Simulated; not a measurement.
An input meant for (F)2Al-S-SiH3 (AlSiH₃SF₂) (charge 0, singlet; atoms displaced at random, 0.08 Å in each coordinate).

```yaml
crystal:
  periodic: [false, false, false]
  atoms:
    - {symbol: Al, position_ang: [-0.140405, -0.440298, -1.696474]}
    - {symbol: F, position_ang: [0.262473, -0.631045, -3.120240]}
    - {symbol: F, position_ang: [0.212473, -0.631045, -3.420240]}
    - {symbol: S, position_ang: [1.095768, 0.715258, -0.524222]}
    - {symbol: Si, position_ang: [0.156550, 0.449177, 1.236998]}
    - {symbol: H, position_ang: [-1.120354, 0.992240, 1.262386]}
    - {symbol: H, position_ang: [1.021046, 1.193018, 2.564257]}
    - {symbol: H, position_ang: [0.073682, -1.070940, 1.831022]}
basis:
  gaussian: {orbitals: def2-SVPD}
hamiltonian: {xc: {name: PBE-QIDH}}
scf: {omitted_lower_state_checks: [starts]}
output: {forces: true}
```

```sh
$ dft run in.yaml --threads 4 --pin off --events-out ev --progress --plain --max-ram 3916MiB
```

Shortened log:

```
Functional definition: PBE-QIDH
1368 factors; integrals over basis functions are off by at most 1.0e-3 eV
mean field evaluation 1: about -29773.3796 eV, gradient 1.0e2 eV
mean field evaluation 2: about -29775.3926 eV, gradient 1.0e2 eV
mean field evaluation 4: about -29694.0964 eV, gradient 1.8e2 eV
mean field evaluation 8: about -29820.8562 eV, gradient 1.4e0 eV
mean field evaluation 16: about -29821.0651 eV, gradient 3.6e-2 eV
mean field evaluation 32: about -29821.0652 eV, gradient 3.5e-5 eV
a density is far from that of the atoms, so the factors are made again for it
1420 factors; integrals over basis functions are off by at most 9.8e-4 eV
mean field evaluation 64: about -29821.0649 eV, gradient 6.4e-2 eV
mean field -29821.06531690 eV, -1095.9039369521 hartree, gradient 1.3e-6 eV, S^2 0.000000; 1 other end points of the search recorded, 0 dependent functions left out; unrestricted orbitals would lower it
17 core orbitals not correlated, not the lowest: weight in the atoms' cores, before any rotation towards them, 0.993 or more for the frozen orbitals, at most 0.005 for the correlated occupied ones
reference -29821.06533422 eV, -1095.9039375885 hartree; 15, 15 occupied and 113, 113 virtual orbitals, 1420 factors
second order -17.69007418 eV of doubles, -0.00000000 eV of singles
Total energy: -29826.96202561 eV, -1096.1206370003 hartree
Atom 0 at    -0.140405    -0.440298    -1.696474 Å, force    -5.250822     1.501825    18.087308 eV/Å
Atom 1 at     0.262473    -0.631045    -3.120240 Å, force  1153.114864     3.208176  6896.277277 eV/Å
Atom 2 at     0.212473    -0.631045    -3.420240 Å, force -1149.057787    -5.774770 -6916.709722 eV/Å
Atom 3 at     1.095768     0.715258    -0.524222 Å, force     2.294475     1.254270     0.055456 eV/Å
Atom 4 at     0.156550     0.449177     1.236998 Å, force     2.314161    -1.596426     5.804815 eV/Å
Atom 5 at    -1.120354     0.992240     1.262386 Å, force    -2.118116     0.756721    -0.111308 eV/Å
Atom 6 at     1.021046     1.193018     2.564257 Å, force    -1.301081    -1.008015    -2.272332 eV/Å
Atom 7 at     0.073682    -1.070940     1.831022 Å, force     0.004306     1.658219    -1.131493 eV/Å
Dipole moment:    -0.543295    -0.099545    -0.416767 e Å
Checks for a lower state left out: starts
```

(1) What is wrong with this run?

Answers

(1) One atom was put on top of another. Self-consistency was reached. The result belongs to that input, not to the species as meant. The restricted singlet is unstable: a solution with broken spin symmetry lies lower.

Timing: the calculation behind this (8 atoms in its input) took 32 s of wall time on 4 threads of Arm Neoverse N1. The host was shared with other jobs. The program was a development build.
